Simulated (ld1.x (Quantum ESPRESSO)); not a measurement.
## Logarithmic derivatives: At, TM

ld1.x (Quantum ESPRESSO) 7.5 input, shortened:

```
&input
   title='At', zed=85., rel=2, dft='PBE', iswitch=3,
   config='[Xe] 4f14 5d10 6s2 6p5 6d-2', rel_dist='average'
 /
 &inputp
   pseudotype=2, tm=.true., lloc=0,
   nlcc=.true.
 /
3
6P  2  1   5.00   0.00  1.75  1.75  0.0
6D  3  2  -2.00   0.50  1.85  1.85  0.0
6S  1  0   2.00   0.00  1.30  1.30  0.0
 &test
   configts(1)='6s2 6p5'
 /
```

Open shells are filled in proportion to 2j + 1 (rel_dist='average').

The phase is arctan(r·u′/u) with u = r·R(r), unwrapped; energies in Ry, scanned from -3 to 5 Ry. A pole is an energy at which the radial function vanishes at the test radius. The pseudo phase is shifted by a multiple of π to meet the all-electron one at the reference energy, and phase errors are pseudo minus all-electron; the curves can meet again beyond the range given. Levels narrower than the energy grid can be missing from the lists of poles.

Question: For each channel, where are the poles, and over which energies does the pseudopotential scatter like the atom?

Answer:

| channel | radius (bohr) | reference energy (Ry) | poles, all-electron | poles, pseudo | unbroken range about the reference energy with phases within 0.05 rad | phase error 1 Ry above the reference energy (rad) |
| --- | --- | --- | --- | --- | --- | --- |
| s | 1.99 | -1.41 | 2.14 | -0.32, 3.40 | below -0.7 | -0.161 |
| p1/2 | 1.99 | -0.65 | 4.04 | 4.36 | the whole range | +0.003 |
| p3/2 | 1.99 | -0.43 | none | none | the whole range | -0.017 |
| d3/2 | 1.99 | 0.50 | -2.66 | none | -1.9 to 1.8 | -0.019 |
| d5/2 | 1.99 | 0.50 | -2.31 | none | -1.7 to 1.9 | -0.017 |

Note: ghost states, extra bound levels that the all-electron valence spectrum of the same l lacks: p3/2 at -934.1 eV, p1/2 at -468.2 eV, d3/2 at -69.1 eV, d5/2 at -57.3 eV. A true bound ghost makes a file unfit for plane-wave use.

Phases in the p3/2 channel:

| E (Ry) | all-electron | pseudo |
| --- | --- | --- |
| -3.00 | 1.220 | 1.211 |
| -2.52 | 1.176 | 1.169 |
| -2.04 | 1.117 | 1.110 |
| -1.56 | 1.031 | 1.027 |
| -1.08 | 0.899 | 0.897 |
| -0.60 | 0.679 | 0.679 |
| -0.12 | 0.297 | 0.295 |
| 0.36 | -0.253 | -0.265 |
| 0.84 | -0.736 | -0.757 |
| 1.32 | -1.029 | -1.052 |
| 1.80 | -1.200 | -1.222 |
| 2.28 | -1.306 | -1.327 |
| 2.76 | -1.379 | -1.399 |
| 3.24 | -1.431 | -1.451 |
| 3.72 | -1.471 | -1.491 |
| 4.20 | -1.503 | -1.523 |
| 4.68 | -1.530 | -1.550 |

Cost: the run behind this took 3 s on one thread (processor not recorded).
